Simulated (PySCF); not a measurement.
## Substituent chemical shifts

Parent skeleton `[CH3:1][SiH2:2][NH:3][SiH2:4][F:5]`; one hydrogen on atom 1 is replaced by X. Hydrogens on one atom are averaged.

[PySCF: GFN2-xTB geometry; NMR shieldings at PBE0/pcSseg-1/GIAO; fast rotation and ring inversion assumed for equivalent nuclei; no solvent model; a single conformation; non-relativistic]

Chemical shifts δ = σref − σ; ¹³C, ²⁹Si, ¹H against TMS; ¹⁵N against NH3; CFCl3 for ¹⁹F, all at this level.

Parent (X = H): C1 -4.7, Si2 -34.4, N3 16.6, Si4 -11.1, F5 -202.7, H(C1) 0.30, H(Si2) 5.04, H(Si4) 5.34 ppm. Effects are Δδ = δ(X) − δ(H), positive for deshielding.

**Question.** Give Δδ (ppm) for X = CH2SiH3, N=CH2, cPr, CH2NH2, CHF2, NHCH3.

**Answer.** 
```csv
X,SMILES,C1,Si2,N3,Si4,F5,H(C1),H(Si2),H(Si4)
CH2SiH3,F[SiH2]N[SiH2]CC[SiH3],+16.5,+2.7,+3.2,-2.2,-0.3,+0.54,-0.14,-0.05
N=CH2,C=NC[SiH2]N[SiH2]F,+63.8,-0.6,+15.3,-6.3,+32.4,+3.48,-0.19,-0.36
cPr,F[SiH2]N[SiH2]CC1CC1,+26.6,-2.0,+4.3,-3.1,+2.8,+0.50,-0.06,-0.08
CH2NH2,NCC[SiH2]N[SiH2]F,+31.1,-4.1,-3.0,+1.3,-2.3,+0.89,-0.08,-0.04
CHF2,F[SiH2]N[SiH2]CC(F)F,+28.4,-6.0,+0.6,+1.1,-6.5,+1.12,-0.03,+0.03
NHCH3,CNC[SiH2]N[SiH2]F,+47.9,-2.8,-3.4,+1.6,-2.1,+2.41,-0.05,-0.02
```

**Question.** Which position responds most, and to which substituents?

**Answer.** C1: from +16.5 ppm with CH2SiH3 to +63.8 ppm with N=CH2.

Unscaled 19F shifts against computed CFCl3 carry errors that often reach 10 to 50 ppm. Experimental scales use liquid or dissolved standards, which lie at an offset from isolated NH3 (liquid NH3: subtract about 20 ppm).

Time and hardware: 7 timed runs behind this (PBE0/pcSseg-1 NMR shielding; inputs of 13 to 20 atoms) took 35 to 83 s of wall time each (median 63 s), on one thread of Arm Neoverse N1. The hosts were shared with other jobs.
